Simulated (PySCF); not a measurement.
Structure problem from calculated spectra and properties.

Elements present: C, H, O and Si. Monoisotopic mass: 92.0294 u.

| Quantity | Value |
| --- | --- |
| UV, first state | lowest singlet excitation: 7.04 eV (176 nm, f = 0.005) [TDDFT B3LYP/def2-SVPD] |
| Triplet | lowest triplet excitation (Tamm–Dancoff): 6.80 eV [TDA B3LYP/def2-SVPD] |
| UV, strongest line | among the 8 lowest singlet transitions: S5 at 7.85 eV (158 nm, f = 0.035) [TDDFT B3LYP/def2-SVPD] |
| NMR, other nuclei | isotropic shieldings of nuclei other than C and H, by class: 318 (2 O), 384 (1 Si) ppm [GIAO PBE0/pcSseg-1] |
| Polarisability | 58.9 au [B3LYP/def2-SVPD] |
| 13C NMR | chemical shifts (computed TMS as zero) by class: 51.6 (2 C) ppm [GIAO PBE0/pcSseg-1] |
| Rotational structure | rotational constants A, B, C: 9.462, 2.213, 1.908 GHz [GFN2-xTB] |
| 1H NMR | chemical shifts (computed TMS as zero) by class: 4.73 (2 H), 3.85 (6 H) ppm [GIAO PBE0/pcSseg-1] |

Electronic properties: PySCF, gas phase, density fitting. Levels stand in brackets. The structure is a single GFN2-xTB conformer in the gas phase; no vibrational or solvent corrections. Each NMR value is the plain mean over a class of atoms that symmetry, rotation or inversion makes alike.

Question: Which formula fits the mass and the elements?

Answer: C2H8O2Si (calculated 92.0294). No other formula that holds each of these elements comes within 0.0003 u with a fitting electron parity and a possible valence count.

Question: What is the compound? Reason from the data.

Answer: Numbering: `[CH3:1][O:2][SiH2:3][O:4][CH3:5]`. Its formula, C2H8O2Si, gives 0 degrees of unsaturation, so no ring and no π bond. 2 carbons fall into 1 class: methoxy carbon [C1/C5] (51.6 ppm, 2 C). Hydrogen classes from least to most shielded: 2 H on an oxygen-bound silicon, Si3 (4.73 ppm), 6 H on 2 methoxy carbons, C1/C5 (3.85 ppm). The other shieldings belong to: 318 ppm, silyl ether oxygen [O2/O4]; 384 ppm, oxygen-bound silicon [Si3]. The optimised geometry has point group C1 and is an asymmetric top. Structure: `CO[SiH2]OC`. Computed isomers that give other values at the same levels: `C[Si](C)(O)O` (rotational constant A: 3.635 GHz; this holds for the one conformer computed); `COCO[SiH3]` (13C chemical shifts (computed TMS as zero) by class: 94.9 (1 C), 56.8 (1 C) ppm). The assignments are read from this structure; whether some other isomer fits the data as well wasn't checked.

Shape of the structure used: `[CH3:1][O:2][SiH2:3][O:4][CH3:5]`: C1–O2–Si3–O4 -176°, O2–Si3–O4–C5 -53°.

Run times: 4 timed runs behind this (inputs of 13 atoms) took 7.8 to 17 s of wall time each, on one thread of AMD EPYC 9R45 (where recorded). Of these: PBE0/pcSseg-1 NMR shielding (2 runs), 7.8 to 10 s each; TDDFT B3LYP/def2-SVPD, 17 s. The times give a sense of scale, and aren't a controlled comparison. Some hosts were shared, so the times are rough.
